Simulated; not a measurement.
A set of 12 reactions (group exchange), with CCSD(T)/CBS values in kJ/mol:

```tsv
reaction	ΔE
`C[C]1([AlH2])C=C1` + `N=C(F)Cl` → `N=[C](F)[AlH2]` + `CC1(Cl)C=C1`	-44.9
`CBC(C)F` + `OC1C=C1` → `CC1(O)C=C1` + `CBCF`	-5.0
`[F][AlH][SiH2][SiH2][AlH2]` + `[NH2][ZnH]` → `[NH2][Zn][AlH][F]` + `[AlH2][SiH2][SiH3]`	34.5
`ClC1=N[SiH2]1` + `FC(F)C(F)F` → `FC(F)[SiH]1N=C1Cl` + `FCF`	12.0
`FC([SiH3])[SeH]` + `[SiH3]N[SiH3]` → `[SiH3]N[SiH2][SeH]` + `FC[SiH3]`	-106.4
`CC(C)CC(C)C` + `CC(=O)CC(C)=O` → `CC(=O)CC(=O)CC(C)C` + `CC(C)C`	-1.9
`CCCO[SiH3]` + `C=C[Si](O)(O)C=C` → `C=C[Si](O)(O)[SiH3]` + `C=COCCC`	145.9
`O[SiH2][AlH][F]` + `C[BH][GeH3]` → `C[B]([GeH3])[AlH][F]` + `O[SiH3]`	14.3
`CC(Cl)BN` + `NC[SiH3]` → `NBC(N)[SiH3]` + `CCCl`	-6.3
`C[SiH](F)[SiH2]S` + `O[SiH3]` → `C[SiH](F)[SiH2]O` + `[SiH3]S`	8.9
`C[SiH](O)CS` + `CCS` → `SCCCS` + `C[SiH2]O`	45.1
`FC(F)Br` + `C=C(F)Cl` → `F/C(Cl)=C\C(F)F` + HBr	-32.6
```

Computed with an electronic-structure code on PBE0-D4/def2-TZVP structures; ΔE is electronic, products minus reactants. CCSD(T)/CBS is the MP2 limit (def2-TZVPP, def2-QZVPP) plus CCSD(T) − MP2 in def2-TZVPP, frozen cores. This one scheme is used for every species. DFT in def2-TZVPP. B3LYP here is the variant with VWN-RPA as its local correlation; programs differ in this. For Br, Ge, Se outer-core shells are correlated without core-valence functions, which leaves a few kJ/mol of doubt a bond. Scalar relativity is left out up to krypton. Each species was taken in one conformer, which may not be the lowest. Close contacts that the SMILES don't draw, and that count in the energies: Al···F 1.96 Å in `[F][AlH][SiH2][SiH2][AlH2]`.

(1) Give the mean, mean absolute and largest difference (level minus CCSD(T)/CBS, kJ/mol) for: PBE-D4, PBE0-D4, ωB97X-V, ωB97M-V, B2PLYP, PBE, PBE0, B3LYP, HF/def2-TZVPP, SCS-MP2/def2-TZVPP, CCSD(T)/def2-TZVPP, HF/CBS(def2), MP2/CBS(def2), CCSD/CBS(def2). (Estimate.)

The largest T1 diagnostic in the set is 0.016, for `[NH2][ZnH]` (customary mark 0.02).

CCSD(T)/CBS is a level of theory with its own doubt, and the functionals carry their triple-zeta basis error, so these figures describe this set and don't rank the functionals.

Results:

(1) The calculation gave: 
```json
{"level": "PBE-D4", "mean": "-1.3", "mean absolute": "7.2", "largest": "-37.8"}
{"level": "PBE0-D4", "mean": "-0.9", "mean absolute": "4.8", "largest": "-25.7"}
{"level": "ωB97X-V", "mean": "-0.5", "mean absolute": "2.2", "largest": "-11.9"}
{"level": "ωB97M-V", "mean": "0.6", "mean absolute": "1.4", "largest": "2.7"}
{"level": "B2PLYP", "mean": "-0.8", "mean absolute": "2.6", "largest": "-10.9"}
{"level": "PBE", "mean": "-1.9", "mean absolute": "7.4", "largest": "-38.9"}
{"level": "PBE0", "mean": "-1.4", "mean absolute": "4.5", "largest": "-26.6"}
{"level": "B3LYP", "mean": "-2.0", "mean absolute": "4.9", "largest": "-18.8"}
{"level": "HF/def2-TZVPP", "mean": "-2.5", "mean absolute": "8.6", "largest": "-29.9"}
{"level": "SCS-MP2/def2-TZVPP", "mean": "0.4", "mean absolute": "2.9", "largest": "9.5"}
{"level": "CCSD(T)/def2-TZVPP", "mean": "0.4", "mean absolute": "1.8", "largest": "4.6"}
{"level": "HF/CBS(def2)", "mean": "-2.4", "mean absolute": "8.7", "largest": "-29.4"}
{"level": "MP2/CBS(def2)", "mean": "0.6", "mean absolute": "2.2", "largest": "9.6"}
{"level": "CCSD/CBS(def2)", "mean": "-0.4", "mean absolute": "1.7", "largest": "-4.9"}
```

Wall-clock times of runs on species here (2 to 24 atoms): PBE-D4/def2-TZVPP single point (47 runs), 0.5 to 10 s each on 2 to 8 threads, plus one NVIDIA H100 GPU for 5 of the runs; B97M-V/def2-TZVPP single point (36 runs), 1.3 to 20 s each on 2 to 8 threads, plus one NVIDIA H100 GPU for 2 of the runs; wB97M-V/def2-TZVPP single point (47 runs), 1.5 to 28 s each on 2 to 8 threads, plus one NVIDIA H100 GPU for 5 of the runs; CCSD(T)/def2-QZVPP single point (4 runs), 6.5 to 17 s each on 2 threads, plus one NVIDIA H100 GPU for 2 of the runs; PBE0-D4/def2-TZVP relaxation (47 runs), 2.4 s to 1.7 min each on 2 to 8 threads, plus one NVIDIA H100 GPU for 5 of the runs; PBE0-D4/def2-TZVP vibrational analysis (34 runs), 3.5 s to 11 min each on 2 to 8 threads. They ran on various AMD EPYC, Arm Neoverse and Intel Xeon processors (where recorded). Some hosts and some GPUs were shared with other jobs. The program was a development build.
